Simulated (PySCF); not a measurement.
Si(H)(Me)2(OH) (C₂H₈OSi), SMILES C[SiH](C)O. Heavy atoms are numbered as in [SiH:1]([CH3:2])([CH3:3])[OH:4]. Hydrogens are named by the atom that carries them.

Geometry: B3LYP-D3(BJ)/def2-SVP. Other conformers were not sampled.

Level of theory: CAM-B3LYP/def2-TZVP run with PySCF.

Atomic charges (e), one atom of each kind:

```csv
atom,IAO,Mulliken,Löwdin,meta-Löwdin
Si1 (SiH),1.21,0.52,0.15,1.05
C2 (CH3),-0.75,-0.49,-0.46,-0.62
O4 (OH),-0.80,-0.55,-0.14,-0.76
H on Si1,-0.17,-0.07,-0.04,-0.13
H on C2,0.14,0.12,0.12,0.12
H on O4,0.36,0.31,0.17,0.34
```

Give the Mayer and Wiberg (Löwdin basis) orders of the bonds. (An estimate is asked for; the answer gives what the named calculation found.)


```
bond    Mayer  Wiberg
------  -----  ------
Si1–C2   0.96    1.19
Si1–C3   0.96    1.19
Si1–O4   1.14    1.61
```
